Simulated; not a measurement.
The gradient vanishes at this geometry of SiCH4.

```xyz
6

Si     0.0000     0.0000    -0.7831
C      0.0000     0.0000     0.9295
H      1.2543     0.0000    -1.5825
H     -1.2543     0.0000    -1.5825
H      0.9238     0.0000     1.5092
H     -0.9238     0.0000     1.5092
```
Charge 0, spin multiplicity 1.

Problem. Is this stationary point a minimum or a saddle point for PBE-D3(BJ)/def2-TZVP, restricted? Give the evidence from the Hessian.

Solution. Minimum. Harmonic wavenumbers (cm⁻¹): 423, 460, 709, 736, 803, 904, 969, 1340, 2200, 2226, 3087, 3178. The finite-difference Hessian keeps the D3 coordination weights fixed.
